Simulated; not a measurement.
C2H7BOSi, SMILES `BOC(=C)[SiH3]`. The species carries charge 0 and has multiplicity 1. The geometry is a stationary point of PBE0-D4/def2-TZVP. It is one conformer, not always the lowest.

```xyz
12

B    -1.378   -0.037    1.559
O    -0.874   -0.901    0.657
C     0.070   -0.553   -0.288
C     0.482   -1.507   -1.115
Si    0.749    1.202   -0.405
H    -2.189   -0.466    2.322
H    -1.011    1.107    1.575
H     0.089   -2.517   -1.046
H     1.220   -1.292   -1.876
H     1.446    1.606    0.843
H    -0.323    2.187   -0.700
H     1.719    1.172   -1.528
```

Question: What is the dipole moment at ωB97M-V/def2-TZVPP? (Best estimate.)

Answer: the program gave: 0.81 D, with components (0.55, 0.09, -0.59) D in this frame, pointing from negative to positive charge.

Question: And with PBE, r2SCAN, B3LYP? (Estimate.)

Answer: The calculation gave: PBE 0.86 D, r2SCAN 0.79 D, B3LYP 0.82 D.

Question: Give the Mulliken charges with ωB97M-V, B3LYP, r2SCAN in def2-TZVPP. (Best estimate.)

Answer: Computed: 
| atom | ωB97M-V | B3LYP | r2SCAN |
| --- | --- | --- | --- |
| B1 | -0.01 | 0.05 | 0.13 |
| O2 | -0.25 | -0.25 | -0.27 |
| C3 | 0.07 | 0.11 | 0.08 |
| C4 | -0.22 | -0.24 | -0.19 |
| Si5 | 0.13 | 0.24 | 0.27 |
| H6 | 0.06 | 0.02 | -0.01 |
| H7 | 0.05 | 0.01 | -0.01 |
| H8 | 0.11 | 0.11 | 0.09 |
| H9 | 0.10 | 0.11 | 0.10 |
| H10 | -0.01 | -0.05 | -0.06 |
| H11 | -0.01 | -0.05 | -0.06 |
| H12 | -0.02 | -0.07 | -0.07 |

B3LYP here is the variant with VWN-RPA as its local correlation; programs differ in this.

Wall times of runs on this molecule (12 atoms): PBE0-D4/def2-TZVPP single point, 2.8 s; wB97M-V/def2-TZVPP single point, 9 s; PBE0-D4/def2-TZVP relaxation, 23 s. They ran on 4 threads of AMD EPYC 7B13. The hosts were shared, so the times are rough. The program was a development build.
